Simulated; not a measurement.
Ionisation ladder of bohrium, from Bh to Bh15+. Each ion is in the ground configuration listed by NIST, and IE = E(next ion) - E(this ion). Method: scalar-relativistic Kohn-Sham, exchange-only LDA, spin-polarised, spherical densities, point nucleus; open shells are filled with parallel spins first (spin-orbit coupling, left out, can overturn this in heavy ions); computed with a radial shooting solver on a logarithmic mesh with Libxc functionals.

[
 {"species": "Bh", "configuration": "[Rn] 5f14 6d5 7s2", "E (hartree)": "-41537.5899", "IE, Delta-SCF (eV)": "8.663", "-e(HOMO) (eV)": "4.562", "HOMO": "6d up", "IE, NIST (eV)": "7.7", "kind": "semi-emp.", "error (eV)": "+0.963"},
 {"species": "Bh+", "configuration": "[Rn] 5f14 6d4 7s2", "E (hartree)": "-41537.2715", "IE, Delta-SCF (eV)": "15.987", "-e(HOMO) (eV)": "12.708", "HOMO": "7s down", "IE, NIST (eV)": "17.5", "kind": "semi-emp.", "error (eV)": "-1.513"},
 {"species": "Bh2+", "configuration": "[Rn] 5f14 6d4 7s1", "E (hartree)": "-41536.6840", "IE, Delta-SCF (eV)": "27.580", "-e(HOMO) (eV)": "21.931", "HOMO": "6d up", "IE, NIST (eV)": "26.7", "kind": "semi-emp.", "error (eV)": "+0.880"},
 {"species": "Bh3+", "configuration": "[Rn] 5f14 6d4", "E (hartree)": "-41535.6704", "IE, Delta-SCF (eV)": "36.626", "-e(HOMO) (eV)": "31.120", "HOMO": "6d up", "IE, NIST (eV)": "37.3", "kind": "semi-emp.", "error (eV)": "-0.674"},
 {"species": "Bh4+", "configuration": "[Rn] 5f14 6d3", "E (hartree)": "-41534.3245", "IE, Delta-SCF (eV)": "48.136", "-e(HOMO) (eV)": "42.289", "HOMO": "6d up", "IE, NIST (eV)": "49.0", "kind": "semi-emp.", "error (eV)": "-0.864"},
 {"species": "Bh5+", "configuration": "[Rn] 5f14 6d2", "E (hartree)": "-41532.5555", "IE, Delta-SCF (eV)": "60.250", "-e(HOMO) (eV)": "54.131", "HOMO": "6d up", "IE, NIST (eV)": "62.1", "kind": "semi-emp.", "error (eV)": "-1.850"},
 {"species": "Bh6+", "configuration": "[Rn] 5f14 6d1", "E (hartree)": "-41530.3413", "IE, Delta-SCF (eV)": "72.825", "-e(HOMO) (eV)": "66.511", "HOMO": "6d up", "IE, NIST (eV)": "74.9", "kind": "semi-emp.", "error (eV)": "-2.075"},
 {"species": "Bh7+", "configuration": "[Rn] 5f14", "E (hartree)": "-41527.6651", "IE, Delta-SCF (eV)": "132.16", "-e(HOMO) (eV)": "120.86", "HOMO": "5f", "IE, NIST (eV)": "134", "kind": "theory", "error (eV)": "-1.8"},
 {"species": "Bh8+", "configuration": "[Rn] 5f13", "E (hartree)": "-41522.8084", "IE, Delta-SCF (eV)": "155.25", "-e(HOMO) (eV)": "143.54", "HOMO": "5f down", "IE, NIST (eV)": "148", "kind": "theory", "error (eV)": "+7.3"},
 {"species": "Bh9+", "configuration": "[Rn] 5f12", "E (hartree)": "-41517.1031", "IE, Delta-SCF (eV)": "179.17", "-e(HOMO) (eV)": "164.20", "HOMO": "6p down", "IE, NIST (eV)": "178", "kind": "theory", "error (eV)": "+1.2"},
 {"species": "Bh10+", "configuration": "[Rn] 5f11", "E (hartree)": "-41510.5188", "IE, Delta-SCF (eV)": "203.85", "-e(HOMO) (eV)": "184.25", "HOMO": "6p down", "IE, NIST (eV)": "198", "kind": "theory", "error (eV)": "+5.9"},
 {"species": "Bh11+", "configuration": "[Rn] 5f10", "E (hartree)": "-41503.0272", "IE, Delta-SCF (eV)": "229.27", "-e(HOMO) (eV)": "204.85", "HOMO": "6p down", "IE, NIST (eV)": "228", "kind": "theory", "error (eV)": "+1.3"},
 {"species": "Bh12+", "configuration": "[Rn] 5f9", "E (hartree)": "-41494.6019", "IE, Delta-SCF (eV)": "255.36", "-e(HOMO) (eV)": "225.97", "HOMO": "6p down", "IE, NIST (eV)": "255", "kind": "theory", "error (eV)": "+0.4"},
 {"species": "Bh13+", "configuration": "[Rn] 5f8", "E (hartree)": "-41485.2175", "IE, Delta-SCF (eV)": "282.10", "-e(HOMO) (eV)": "247.58", "HOMO": "6p down", "IE, NIST (eV)": "281", "kind": "theory", "error (eV)": "+1.1"},
 {"species": "Bh14+", "configuration": "[Rn] 5f7", "E (hartree)": "-41474.8504", "IE, Delta-SCF (eV)": "316.50", "-e(HOMO) (eV)": "269.68", "HOMO": "6p down", "IE, NIST (eV)": "318", "kind": "theory", "error (eV)": "-1.5"},
 {"species": "Bh15+", "configuration": "[Rn] 5f6", "E (hartree)": "-41463.2191", "IE, Delta-SCF (eV)": "344.95", "-e(HOMO) (eV)": "292.87", "HOMO": "6p down", "IE, NIST (eV)": "337", "kind": "theory", "error (eV)": "+7.9"}
]

Reference values: NIST Atomic Spectra Database (exp. = measured, semi-emp. = semi-empirical, theory = theoretical value adopted there). The ionisation energy per charge of the ion left behind rises most, in proportion, at Bh7+ ([Rn] 5f14), from 10.404 to 16.520 eV. Against the entries that are not theoretical the mean signed error is -0.3 % and the largest +12.5 %. Open shells are spherical and high-spin; term and fine-structure splittings are not resolved. Spin-orbit splitting is averaged out at the scalar-relativistic level.

Run times: 17 timed runs behind this needed 0.37 to 4 s of wall time each (median 0.39 s), on one thread (processor not recorded).
